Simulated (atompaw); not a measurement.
**PBEsol PAW (atompaw) dataset for magnesium (Mg), scalar-relativistic all-electron reference.**

Input for atompaw 4.2.0.5:

```
Mg 12
GGA-PBESOL scalarrelativistic loggrid 1500 logderivrange -3 5 201
3 3 0 0 0 0
3 0 1.5
3 1 0
0 0 0
c
c
v
c
v
1
1.70 1.55 1.65 1.25
y
2.45
n
y
1.6
n
custom rrkj vanderbiltortho besselshape
2 1 troulliermartins
1.70
1.70
0.85
0.85
PWSCFOUT
UPFDX 0.0125d0 UPFXMIN -7.d0 UPFZMESH 12.d0
END
```

Command:

```bash
atompaw < Mg.input > Mg.log
```

The program printed (summary file):

```
[... start of the log left out ...]
   3  1      0.0000000E+00 -2.9523347E-01

 Total energy
   Total                    :     -399.45078695876714
   Valence                  :      -32.37386557734547

 PAW parameters:
       lmax =            1
         rc =    1.7082576261282127
        irc =         1008
   rc_shape =    1.5552357687582476
    rc_vloc =    1.6556473045678199
    rc_core =    1.2493662016661298
   Vloc: Norm-conserving Troullier-Martins with l= 2;e=   1.0000E+00
   Projector type: RRKJ pseudization + Vanderbilt ortho.
   Bessel compensation charge shape zeroed at   1.5552E+00

 Number of basis functions     4
 No.   n  nodes  l      Energy         Cp coeff         Occ
  1    3    2    0   -0.5794251E+00 -0.1083895E+01  0.1500000E+01
  2  999    3    0    0.2450000E+01 -0.1641379E+00  0.0000000E+00
  3    3    1    1   -0.2952335E+00 -0.4905007E+03  0.0000000E+00
  4  999    2    1    0.1600000E+01 -0.4170578E+02  0.0000000E+00

 Eigenvalues of overlap operator (in the basis of projectors):
    1       -2.27135252E-01
    2        2.18557702E+00
    3        1.09317127E+01
    4        1.35940398E+04

The overlap operator has at least one negative eigenvalue!
It might be not positive definite...
Program is stopping.
This probably means that your projectors are too similar
or that your PAW basis is incomplete.
Advice: try to change your input parameters (f.i. : reference energies).
```

The run stopped because the overlap operator built from these waves and projectors is not positive definite.

The run took about 0.37 s on one core of a shared server CPU.
